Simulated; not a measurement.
Exchange energies: the exact (Fock) value of the Kohn-Sham orbitals and density-functional approximations, as 100 (|E| - |E exact|)/|E exact|, negative where the magnitude is too small. Species: Lr3+ [Rn] 5f14; Si2+ [Ne] 3s2; Am [Rn] 5f7 7s2. All-electron calculation, non-relativistic Kohn-Sham, exchange-only LDA, spin-polarised, spherical densities, point nucleus. Program: a radial shooting solver on a logarithmic mesh with Libxc functionals. Every spin shell is full or empty, so the densities are truly spherical. Functionals are evaluated on that one density, not self-consistently.

functional           Lr3+      Si2+        Am
exact (hartree)  -519.140  -19.6784  -454.566
LDA                 -3.36     -8.30     -3.51
PBEsol              -1.59     -3.55     -1.66
PW86                -0.45     +0.71     -0.43
WC                  -0.53     -1.59     -0.56
AM05                -3.20     -7.19     -3.34
SOGGA               -1.60     -3.59     -1.67
G96                 +0.51     +0.15     +0.48
TPSS                -0.46     +0.35     -0.46
revTPSS             -0.86     -0.31     -0.88
MS2                 -0.66     +0.24     -0.66
TASK                -1.61     -3.03     -1.71
MVS                 +0.05     -0.24     +0.04

Timing: 3 timed runs behind this took 0.16 to 0.48 s of wall time each, on one thread (processor not recorded).
